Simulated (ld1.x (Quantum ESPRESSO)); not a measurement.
## Pseudopotential generation for Sc: ultrasoft, LDA (PZ), scalar-relativistic.

| Item | Value |
| --- | --- |
| Element | scandium (Sc) |
| Generator | ld1.x (Quantum ESPRESSO) 7.5 |
| Type | ultrasoft |
| Functional | LDA (PZ) |
| Relativity | scalar-relativistic |
| Frozen core | [Ne] |
| Valence charge | 11 |
| Reference configuration | 3s2 3p6 3d1 4s1.75 4p0.25 |
| Partial waves | 3s (bound): rcut 1.65, rcutus 1.85 bohr; 4s (bound): rcut 1.65, rcutus 1.85 bohr; 3p (bound): rcut 1.60, rcutus 1.70 bohr; 4p (bound): rcut 1.60, rcutus 1.70 bohr; 3d (bound): rcut 1.10, rcutus 1.50 bohr; 3d channel at 0.6 Ry: rcut 1.10, rcutus 1.50 bohr |
| Local potential | all-electron potential smoothed inside 1.30 bohr (lloc = -1) |
| Core correction | none |
| Augmentation charge | built from norm-conserving waves at rcut, not smoothed further |

All-electron outer shells of the reference configuration (LDA (PZ), scalar-relativistic, ld1.x):

```json
{"shell": "2s", "level (eV)": "-473.29", "outermost node (bohr)": "0.10", "outermost maximum (bohr)": "0.28"}
{"shell": "2p", "level (eV)": "-388.36", "outermost node (bohr)": "–", "outermost maximum (bohr)": "0.23"}
{"shell": "3s", "level (eV)": "-55.04", "outermost node (bohr)": "0.42", "outermost maximum (bohr)": "0.92"}
{"shell": "3p", "level (eV)": "-33.89", "outermost node (bohr)": "0.39", "outermost maximum (bohr)": "0.97"}
{"shell": "4s", "level (eV)": "-4.49", "outermost node (bohr)": "1.33", "outermost maximum (bohr)": "3.06"}
{"shell": "3d", "level (eV)": "-3.72", "outermost node (bohr)": "–", "outermost maximum (bohr)": "1.10"}
{"shell": "4p", "level (eV)": "-1.68", "outermost node (bohr)": "1.49", "outermost maximum (bohr)": "4.03"}
```

Q: Does this generation succeed?

A: No. ld1.x (Quantum ESPRESSO) 7.5 stopped with "chargeps: negative rho": the pseudo-density turned negative during the self-consistent test, most likely because a state had been found with a wrong node count and its wave set to zero before. Before that it printed "Warning: n=2, l=0 expected 1 nodes, found 0".

Time and hardware: the run behind this lasted 1.5 s of wall time on one thread (processor not recorded).
